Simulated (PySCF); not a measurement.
Compound: C5H7F3O.
Numbering: `[F:1][CH:2]([F:3])[C@@H:4]1[CH2:5][O:6][C@@H:7]([F:8])[CH2:9]1` (hydrogens: H10 on C2; H11 on C4; H12, H13 on C5; H14 on C7; H15, H16 on C9)

The same species was optimised twice, with GFN2-xTB and with PBE0-D3(BJ)/def2-SVP (PySCF), and the same property calculations (PySCF, gas phase) were run on both structures.

```csv
coordinate,GFN2-xTB,PBE0-D3(BJ)/def2-SVP,change
C2–C4 (Å),1.522,1.508,-0.014
C7–F8 (Å),1.393,1.381,-0.012
C7–C9 (Å),1.526,1.515,-0.011
C5–O6 (Å),1.428,1.422,-0.006
C4–C9 (Å),1.533,1.527,-0.006
C4–C5 (Å),1.542,1.538,-0.004
O6–C7 (Å),1.367,1.370,+0.003
C2–F3 (Å),1.354,1.353,-0.001
F1–C2 (Å),1.354,1.355,+0.001
O6–C7–C9 (°),107.2,106.0,-1.2
C2–C4–C9 (°),113.0,114.2,+1.2
F1–C2–F3 (°),106.2,107.4,+1.2
F1–C2–C4 (°),111.5,110.6,-0.9
F3–C2–C4 (°),110.6,109.8,-0.8
C4–C5–O6 (°),106.9,106.2,-0.7
C5–O6–C7 (°),109.9,110.4,+0.5
F8–C7–C9 (°),108.2,108.6,+0.4
F1–C2–C4–C5 (°),56,60,+4
```

Rotational constants: A = 3511, B = 951.3, C = 933.9 MHz (GFN2-xTB) against A = 3485, B = 968.6, C = 946.7 MHz (PBE0-D3(BJ)/def2-SVP). Point groups within 0.08 Å: C1 and C1.

On the GFN2-xTB structure: lowest singlet, TDDFT (eV) 7.72 [B3LYP/def2-SVPD]; lowest triplet, Tamm–Dancoff (eV) 7.62 [B3LYP/def2-SVPD]; isotropic polarisability (au) 63.5 [B3LYP/def2-SVPD]; HOMO (eV) -8.32 [B3LYP/def2-SVPD]; LUMO (eV) 0.25 [B3LYP/def2-SVPD]; dipole (D) 2.11 [B3LYP/def2-SVPD].

**Question.** What do these properties become on the PBE0-D3(BJ)/def2-SVP structure?

**Answer.** 
| property | level | on GFN2-xTB | on PBE0-D3(BJ)/def2-SVP | change |
| --- | --- | --- | --- | --- |
| lowest singlet, TDDFT (eV) | B3LYP/def2-SVPD | 7.72 | 7.66 | -0.06 |
| lowest triplet, Tamm–Dancoff (eV) | B3LYP/def2-SVPD | 7.62 | 7.57 | -0.05 |
| isotropic polarisability (au) | B3LYP/def2-SVPD | 63.5 | 63.6 | +0.1 |
| HOMO (eV) | B3LYP/def2-SVPD | -8.32 | -8.27 | +0.05 |
| LUMO (eV) | B3LYP/def2-SVPD | 0.25 | 0.24 | -0.01 |
| dipole (D) | B3LYP/def2-SVPD | 2.11 | 2.08 | -0.03 |
| energy, GFN2-xTB geometry as zero (kcal/mol) | B3LYP/def2-SVPD | 0.0 | 0.2 | +0.2 |

The heavy atoms differ by 0.034 Å rms after alignment. Among bonds between heavy atoms C2–C4 changes most (-0.014 Å). Changes are differences of the printed values. Neither structure is proved a minimum here.

Wall time of the runs with 16 atoms in the input: PBE0-D3(BJ)/def2-SVP geometry optimisation, 94 s; TDDFT B3LYP/def2-SVPD (2 runs), 1.7 to 4.1 min each. They ran on one thread of Arm Neoverse N1 or Arm Neoverse V1. The times give a sense of scale, and aren't a controlled comparison. The hosts were shared, so the times are rough.
